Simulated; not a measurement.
Mean bond length (Å) of eight silicon and germanium compounds: PBE-D3(BJ) beside PBE0-D3(BJ), computed with an electronic-structure code for isolated molecules in the bases named; differences from unrounded values. The eight are the first of their class met in an unordered collection, after screening for sound electronic states; none was chosen by its value. Each level has its own optimised geometry.

```csv
molecule,basis,PBE0-D3(BJ),PBE-D3(BJ),difference
"Si(H)(Cl)(Br)(vinyl) (C2H4BrClSi), SMILES C=C[SiH](Cl)Br",def2-SVP,1.531,1.543,0.011
"C₃H₉ClSi₂, SMILES C/C=C(/[SiH3])[SiH2]Cl",def2-SVP,1.467,1.477,0.010
"CH11NOSi3, SMILES N[SiH2]OC([SiH3])[SiH3]",def2-SVP,1.482,1.493,0.012
"Si(F)2(NCO)(OH) (CHF2NO2Si), SMILES F[Si](N=C=O)(F)O",def2-SVP,1.405,1.419,0.014
"C2H5FN2Si, SMILES C1=N[C@@H]([Si@@H]1N)F",def2-SVP,1.399,1.412,0.013
"C₂H₇F₂NSi, SMILES N[SiH2]CC(F)F",def2-SVP,1.348,1.359,0.012
"Cl₃H₃OSi₂, SMILES Cl[Si](Cl)(Cl)O[SiH3]",def2-SVP,1.735,1.750,0.016
"Si(Me)(OH)2(SH) (CH6O2SSi), SMILES O[Si](O)(S)C",def2-SVP,1.390,1.402,0.012
```

PBE-D3(BJ) lies below PBE0-D3(BJ) in 0 and above it in 8 of the eight; the mean signed difference is 0.013 and the largest 0.016 Å.
